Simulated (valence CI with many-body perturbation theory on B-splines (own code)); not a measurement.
**Pa⁴²⁺: calculated level list**

Calculated by valence CI with perturbative core correlation (CI+MBPT): three valence electrons over a frozen Dirac-Fock core [Kr] 4d10, radial functions for each j: 8 s, 8 p, 9 d, 9 f, 6 g, 3 h, 2 i, with the one-electron correlation potential Σ1, the two-electron term Σ2, the three-electron term Σ3, Breit, model QED; selected CI, second order for the rest, scaled by the run's own slope (own B-spline code, finite nucleus).

No measured spectrum was set against this ion. As an estimate, large intervals hold to a few tenths of a per cent, small ones and those within an open d or f shell to about a per cent. Core correlation moves these levels by up to 6900 cm⁻¹, and in measured spectra 5 to 20 % of such shifts remained as error; rates that hang on mixing are uncertain with them. Only levels of the ground parity were solved; by the run's estimate the other parity begins above the list, which can be wrong where configurations are misplaced.

Levels 1 to 41 of 41, with energies above the lowest level, (4f5/2^3) J=9/2. "Leading %" is the weight of the configuration and term that name the level; weights of strongly mixed levels are sums over their largest components and can fall short. In the jj column 3d3/2^4 stands for four electrons in 3d with j = 3/2. Lifetimes count E1, E2, E3, M1 and M2 decay at the calculated energies, and are blank where another channel may lead or the interval is too uncertain; long ones can be off by a factor of two.

```csv
No.,Configuration,Term,J,E (cm⁻¹),Leading %,Leading jj,Lifetime
1,4f³,⁴I°,9/2,0,64,4f5/2^3 (96 %),
2,4f³,²D°,3/2,55928,41,4f5/2^3 (96 %),
3,4f³,⁴G°,5/2,90315,46,4f5/2^3 (92 %),15.3 ms
4,4f³,⁴I°,11/2,95427,89,4f5/2^2 4f7/2 (98 %),36.7 μs
5,4f³,²G°,9/2,126570,35,4f5/2^2 4f7/2 (95 %),53.2 μs
6,4f³,⁴I°,13/2,141570,48,4f5/2^2 4f7/2 (85 %),474 μs
7,4f³,⁴F°,5/2,146260,65,4f5/2^2 4f7/2 (98 %),72.8 μs
8,4f³,⁴S°,3/2,148150,40,4f5/2^2 4f7/2 (97 %),79.1 μs
9,4f³,²G°,7/2,149430,53,4f5/2^2 4f7/2 (98 %),228 μs
10,4f³,²K°,15/2,169320,44,4f5/2^2 4f7/2 (87 %),4.02 ms
11,4f³,⁴G°,7/2,172610,63,4f5/2^2 4f7/2 (94 %),60.7 μs
12,4f³,⁴D°,1/2,191950,60,4f5/2^2 4f7/2 (98 %),68.8 μs
13,4f³,⁴D°,3/2,193140,43,4f5/2^2 4f7/2 (92 %),139 μs
14,4f³,⁴D°,5/2,193600,40,4f5/2^2 4f7/2 (95 %),55.6 μs
15,4f³,²H°,11/2,193610,41,4f5/2^2 4f7/2 (92 %),388 μs
16,4f³,²H°,9/2,206760,30,4f5/2^2 4f7/2 (74 %),317 μs
17,4f³,⁴I°,13/2,219120,51,4f5/2 4f7/2^2 (87 %),22.1 μs
18,4f³,²H°,9/2,245470,40,4f5/2 4f7/2^2 (94 %),25.2 μs
19,4f³,⁴I°,15/2,250930,52,4f5/2 4f7/2^2 (74 %),47.5 μs
20,4f³,⁴F°,7/2,251820,47,4f5/2 4f7/2^2 (96 %),29.6 μs
21,4f³,²H°,11/2,254940,72,4f5/2 4f7/2^2 (89 %),44.4 μs
22,4f³,⁴S°,3/2,262920,34,4f5/2 4f7/2^2 (95 %),28.1 μs
23,4f³,²D°,5/2,278760,71,4f5/2 4f7/2^2 (96 %),41.2 μs
24,4f³,⁴D°,7/2,282410,71,4f5/2^2 4f7/2 (54 %),89.3 μs
25,4f³,²H°,9/2,284510,47,4f5/2 4f7/2^2 (87 %),32.9 μs
26,4f³,⁴G°,11/2,292470,43,4f5/2 4f7/2^2 (94 %),52.0 μs
27,4f³,²P°,1/2,293760,60,4f5/2 4f7/2^2 (98 %),46.6 μs
28,4f³,²I°,13/2,300910,88,4f5/2 4f7/2^2 (98 %),72.6 μs
29,4f³,²L°,17/2,307760,100,4f5/2 4f7/2^2 (100 %),79.8 μs
30,4f³,²D°,3/2,309330,47,4f5/2 4f7/2^2 (95 %),22.5 μs
31,4f³,²F°,5/2,321460,50,4f5/2 4f7/2^2 (97 %),17.0 μs
32,4f³,²G°,9/2,349280,73,4f5/2 4f7/2^2 (53 %),33.8 μs
33,4f³,²K°,15/2,351480,55,4f7/2^3 (86 %),
34,4f³,²G°,7/2,353970,43,4f5/2 4f7/2^2 (56 %),46.8 μs
35,4f³,²F°,7/2,370210,57,4f5/2 4f7/2^2 (85 %),44.2 μs
36,4f³,²G°,9/2,381300,60,4f7/2^3 (57 %),25.0 μs
37,4f³,²D°,3/2,394060,46,4f7/2^3 (97 %),
38,4f³,²H°,11/2,394110,54,4f7/2^3 (92 %),19.2 μs
39,4f³,²D°,5/2,409590,56,4f7/2^3 (58 %),21.8 μs
40,4f³,²F°,5/2,492310,89,4f5/2 4f7/2^2 (60 %),
41,4f³,²F°,7/2,501080,69,4f7/2^3 (81 %),
```

The ionisation energy to 4f² ³H4 of the next ion comes out as 1982 eV (NIST: 1980 ± 100 eV (theoretical)). All 41 levels together are meant to be complete up to 521120 cm⁻¹.

Cost: the calculation behind this took 97 s of wall time on one thread of Intel Xeon at 2.3 GHz. The host was shared with other jobs.
